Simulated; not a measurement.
Reaction (ligand exchange at a Mg–Cl bond): `[OH][Mg][Cl]` + `CNC` → `C[N](C)[Mg][OH]` + HCl

Isolated molecules relaxed with PBE0-D4/def2-TZVP; ΔE leaves out vibrations. CCSD(T)/CBS is the MP2 limit (def2-TZVPP, def2-QZVPP) plus CCSD(T) − MP2 in def2-TZVPP, frozen cores. This one scheme is used for every species. For Mg outer-core shells are correlated without core-valence functions, which leaves a few kJ/mol of doubt a bond. Each species was taken in one conformer, which may not be the lowest.

```csv
species,CCSD(T)/CBS(def2) energy (Eh)
`[OH][Mg][Cl]`,-735.57273
`CNC`,-135.00321
`C[N](C)[Mg][OH]`,-410.13497
HCl,-460.38127
```

(1) Work out ΔE.

Largest T1 diagnostic among the species: 0.011.

Answers

(1) ΔE = (-410.13497) + (-460.38127) − (-735.57273) − (-135.00321) = 0.05970 Eh = +156.7 kJ/mol.

From r2SCAN to r2SCAN0 (25 % exact exchange), in def2-TZVPP and without D4, ΔE moves by +5.6 kJ/mol. In def2-TZVPP, CCSD(T) changes the Hartree–Fock value by −37.2 kJ/mol (the triples alone add −4.5 kJ/mol) and MP2 changes it by −37.4 kJ/mol. The D4 term adds −4.5 kJ/mol with B3LYP and −2.6 kJ/mol with PBE0; it sums over pairs of atoms, weighted by their polarisabilities, and B3LYP, whose exchange is more repulsive, gets the larger term.

B3LYP here is the variant with VWN-RPA as its local correlation; programs differ in this.

Wall-clock times of runs on species here (2 to 12 atoms): PBE0-D4/def2-TZVPP single point (4 runs), 0.2 to 13 s each; PBE0-D4/def2-TZVP relaxation (4 runs), 0.65 s to 2.5 min each; CCSD(T)/def2-TZVPP single point (4 runs), 0.25 s to 15 min each; MP2/def2-QZVPP single point (2 runs), 12 to 98 s each. They ran on 2 to 4 threads of Arm Neoverse V1 (where recorded). Some hosts were shared with other jobs. The program was a development build.
